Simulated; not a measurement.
Born–Oppenheimer molecular dynamics of Cl₂H₂OSn (6 atoms, charge 0, multiplicity 1). It starts from a relaxed structure.

All numbers below come from RKS B3LYP/def2-SVP.

- ensemble: NVE (velocity Verlet)
- time step: 0.5 fs
- steps asked: 150
- starting velocities drawn for: 700 K
- seed: 7929

Frames 5 fs apart, positions in Å, forces in eV/Å.

Velocities at 0.0 fs (Å/ps):

```
Sn 1.14 -0.95 2.09
O 3.01 6.73 -9.22
H -10.81 -24.29 41.64
Cl -4.01 1.25 -0.33
H -6.51 8.21 -19.90
Cl -0.67 -0.64 -3.12
```

```xyz
6
Properties=species:S:1:pos:R:3:forces:R:3 time_fs=0.0 energy_less_start_eV=0.000 T=700
Sn -0.158 0.080 -0.064 0.00 0.00 0.00
O -0.466 0.211 1.883 0.00 0.00 0.00
H -0.139 -0.559 2.371 0.00 0.00 0.00
Cl 2.153 -0.175 -0.457 0.00 0.00 0.00
H -0.782 1.490 -0.787 0.00 0.00 0.00
Cl -1.199 -1.874 -0.874 0.00 0.00 0.00
6
Properties=species:S:1:pos:R:3:forces:R:3 time_fs=5.0 energy_less_start_eV=0.062 T=580
Sn -0.152 0.075 -0.054 -0.47 0.33 -1.23
O -0.448 0.234 1.848 -0.31 0.41 0.85
H -0.254 -0.503 2.438 0.11 -0.23 -0.06
Cl 2.133 -0.169 -0.458 0.36 -0.04 -0.05
H -0.799 1.496 -0.864 0.26 -0.54 0.40
Cl -1.202 -1.877 -0.889 0.05 0.08 0.09
6
Properties=species:S:1:pos:R:3:forces:R:3 time_fs=10.0 energy_less_start_eV=0.178 T=360
Sn -0.148 0.071 -0.046 -0.36 -0.65 -1.51
O -0.432 0.262 1.825 -0.28 -1.17 3.17
H -0.371 -0.492 2.502 -0.03 1.46 -1.69
Cl 2.116 -0.163 -0.460 0.71 -0.09 -0.09
H -0.767 1.404 -0.863 -0.12 0.33 -0.05
Cl -1.205 -1.880 -0.904 0.09 0.13 0.17
6
Properties=species:S:1:pos:R:3:forces:R:3 time_fs=15.0 energy_less_start_eV=0.229 T=264
Sn -0.144 0.066 -0.042 -0.60 -0.73 -1.35
O -0.423 0.290 1.833 -0.21 2.99 -0.76
H -0.458 -0.409 2.413 -0.06 -2.83 2.14
Cl 2.103 -0.158 -0.463 0.95 -0.13 -0.11
H -0.759 1.376 -0.867 -0.21 0.52 -0.17
Cl -1.208 -1.881 -0.918 0.13 0.18 0.25
6
Properties=species:S:1:pos:R:3:forces:R:3 time_fs=20.0 energy_less_start_eV=0.231 T=259
Sn -0.141 0.059 -0.040 -1.26 0.38 -1.48
O -0.419 0.334 1.855 -0.59 -2.31 2.60
H -0.541 -0.524 2.430 0.40 2.32 -1.64
Cl 2.097 -0.153 -0.466 1.09 -0.16 -0.14
H -0.789 1.446 -0.897 0.23 -0.44 0.37
Cl -1.209 -1.882 -0.930 0.14 0.20 0.30
6
Properties=species:S:1:pos:R:3:forces:R:3 time_fs=25.0 energy_less_start_eV=0.179 T=358
Sn -0.141 0.053 -0.041 -1.20 0.55 -0.44
O -0.419 0.364 1.899 0.42 2.12 -1.52
H -0.582 -0.446 2.305 -0.49 -2.51 1.60
Cl 2.099 -0.150 -0.471 1.04 -0.17 -0.12
H -0.776 1.437 -0.857 0.10 -0.21 0.14
Cl -1.210 -1.881 -0.940 0.14 0.21 0.34
6
Properties=species:S:1:pos:R:3:forces:R:3 time_fs=30.0 energy_less_start_eV=0.217 T=284
Sn -0.143 0.048 -0.042 -0.68 -0.05 0.74
O -0.420 0.399 1.935 -0.47 -2.52 -0.11
H -0.643 -0.515 2.330 0.48 1.92 -0.46
Cl 2.107 -0.148 -0.476 0.85 -0.18 -0.09
H -0.746 1.396 -0.792 -0.30 0.64 -0.42
Cl -1.210 -1.879 -0.948 0.12 0.18 0.34
6
Properties=species:S:1:pos:R:3:forces:R:3 time_fs=35.0 energy_less_start_eV=0.162 T=387
Sn -0.147 0.044 -0.043 -0.79 0.86 0.81
O -0.423 0.414 1.962 0.10 -0.49 -1.45
H -0.670 -0.424 2.375 -0.01 -0.14 0.32
Cl 2.121 -0.147 -0.482 0.54 -0.14 -0.03
H -0.769 1.463 -0.802 0.07 -0.22 0.04
Cl -1.208 -1.875 -0.954 0.09 0.14 0.31
6
Properties=species:S:1:pos:R:3:forces:R:3 time_fs=40.0 energy_less_start_eV=0.175 T=362
Sn -0.152 0.041 -0.042 -0.60 1.12 0.87
O -0.424 0.422 1.969 0.05 -0.55 -1.32
H -0.690 -0.364 2.475 0.11 0.03 -0.09
Cl 2.139 -0.147 -0.488 0.18 -0.10 0.04
H -0.781 1.493 -0.809 0.22 -0.55 0.24
Cl -1.207 -1.871 -0.957 0.04 0.06 0.26
6
Properties=species:S:1:pos:R:3:forces:R:3 time_fs=45.0 energy_less_start_eV=0.215 T=287
Sn -0.159 0.039 -0.039 0.17 0.04 1.26
O -0.425 0.423 1.953 -0.45 -1.60 0.14
H -0.697 -0.317 2.590 0.63 1.24 -1.49
Cl 2.157 -0.148 -0.493 -0.17 -0.07 0.12
H -0.752 1.419 -0.775 -0.19 0.42 -0.25
Cl -1.204 -1.866 -0.959 0.01 -0.02 0.22
6
Properties=species:S:1:pos:R:3:forces:R:3 time_fs=50.0 energy_less_start_eV=0.221 T=276
Sn -0.165 0.038 -0.034 0.51 0.14 0.75
O -0.426 0.416 1.928 0.74 2.08 -2.80
H -0.644 -0.223 2.549 -0.62 -2.38 1.82
Cl 2.175 -0.149 -0.498 -0.47 -0.05 0.19
H -0.757 1.420 -0.788 -0.13 0.30 -0.16
Cl -1.202 -1.861 -0.959 -0.03 -0.09 0.20
6
Properties=species:S:1:pos:R:3:forces:R:3 time_fs=55.0 energy_less_start_eV=0.258 T=208
Sn -0.170 0.038 -0.027 0.54 0.85 -0.77
O -0.424 0.416 1.883 -0.66 -1.94 2.22
H -0.611 -0.325 2.586 0.61 1.84 -2.15
Cl 2.190 -0.150 -0.501 -0.67 -0.03 0.22
H -0.786 1.478 -0.831 0.24 -0.55 0.31
Cl -1.200 -1.857 -0.958 -0.07 -0.16 0.17
```

Of the whole run (75 fs, mean temperature of the second half 278 K): The conserved energy stayed within 0.69 meV per atom of its start (net change 0.049 meV per atom), so the integration is sound. A run of 0.075 ps of so small a system gives no equilibrium averages.

Time of the run: 11 min on 1 thread of Arm Neoverse V1, on a shared host, peak memory 0.19 GiB.
